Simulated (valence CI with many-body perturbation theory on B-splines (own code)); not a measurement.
Cf LXXXIV: key properties

Computed by configuration interaction combined with many-body perturbation theory (CI+MBPT): five valence electrons over a frozen Dirac-Fock core [Ne], a basis of 11 s, 11 p, 10 d, 8 f, 5 g, 2 h functions for each j, with the one-electron correlation potential Σ1, the two-electron term Σ2, the three-electron term Σ3, Breit, model QED; selected CI, second order for the rest, scaled by the run's own slope (own B-spline code, finite nucleus).

The last digits are not significant, and no measured levels were compared; by estimate large intervals hold to a few tenths of a per cent, small ones and those within an open d or f shell to about a per cent. Among the levels kept, up to 3400 cm⁻¹ of a level comes from second order outside the variational space, and about a tenth of that is noise between levels of different J, which matters for small intervals.

Levels are named by their leading jj configuration (3d3/2^4 stands for four electrons in 3d with j = 3/2), which in mixed levels can hold well under half, so a name can repeat and another be missing.

Rates and lifetimes use the calculated energies. Strong lines usually hold to 10 to 20 %, long lifetimes can be off by a factor of two.

**Question.** What is the ground level?

**Answer.** (3s^2 3p1/2^2 3p3/2) J=3/2, composition 49 % 3s2 3p3 2P° + 28 % 3s2 3p3 2D° + 23 % 3s2 3p3 4S°, g = 1.315.

**Question.** How well does LS coupling describe the low levels?

**Answer.** Among the lowest 20 levels the leading LS term, summed over configurations, holds 51 % on average. For single configurations the figures are 48 % in LS and 90 % in jj coupling. Terms mix most in the J = 3/2 level at 1750.0 eV, where the leading one holds 29 %.

**Question.** Among levels below 3996.5 eV, which E1 lines absorb most strongly from the ground level?

**Answer.** to (3s^2 3p1/2 3p3/2 3d3/2) J=3/2 at 0.6772 nm, f = 0.615; to (3s^2 3p1/2 3p3/2 3d3/2) J=5/2 at 0.6873 nm, f = 0.423; to (3s^2 3p1/2 3p3/2 3d3/2) J=1/2 at 0.6795 nm, f = 0.205.

**Question.** What is the ionisation energy?

**Answer.** 11827 eV; NIST lists 11820 ± 190 eV (theoretical).

**Question.** Where does the other parity begin?

**Answer.** At (3s^2 3p1/2^2 3d3/2) J=3/2, 331.2 eV.

Run time: the run behind this took 2.7 min of wall time on one thread of Arm Neoverse V1. The host was shared with other jobs, which can slow a run.
